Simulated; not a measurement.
`C[Si@@H](O)[Si@H](O)Cl` + `C=CC(C)Cl` → `C=C[Si@H](O)[Si@@H](O)Cl` + `CC(C)Cl`  (formal exchange of groups at the Si–C bond)

Gas-phase electronic energies from the program, PBE0-D4/def2-TZVP geometries. CBS: MP2 limit from def2 TZ/QZ plus the TZ coupled-cluster correction, frozen cores. DFT in def2-TZVPP. Each species was taken in one conformer, which may not be the lowest.

```tsv
level	ΔE (kcal/mol)
PBE-D4	2.0
r2SCAN	2.0
SCS-MP2/def2-TZVPP	1.1
CCSD(T)/def2-TZVPP	1.1
```

What does CCSD(T)/CBS give? (Best estimate.)

The program gave: +1.2 kcal/mol. The listed levels differ from it by 0.8, 0.8, -0.1, -0.1 kcal/mol.

Largest T1 diagnostic among the species: 0.012.

CCSD(T)/CBS has its own doubt, a few kJ/mol and more with outer-core shells, so smaller differences from it don't rank the levels.

Wall times of runs on species here: PBE0-D4/def2-TZVP vibrational analysis (2 runs), 2.8 to 3.4 min each. They ran on 2 to 4 threads of Arm Neoverse V1. Shared hosts; development build.
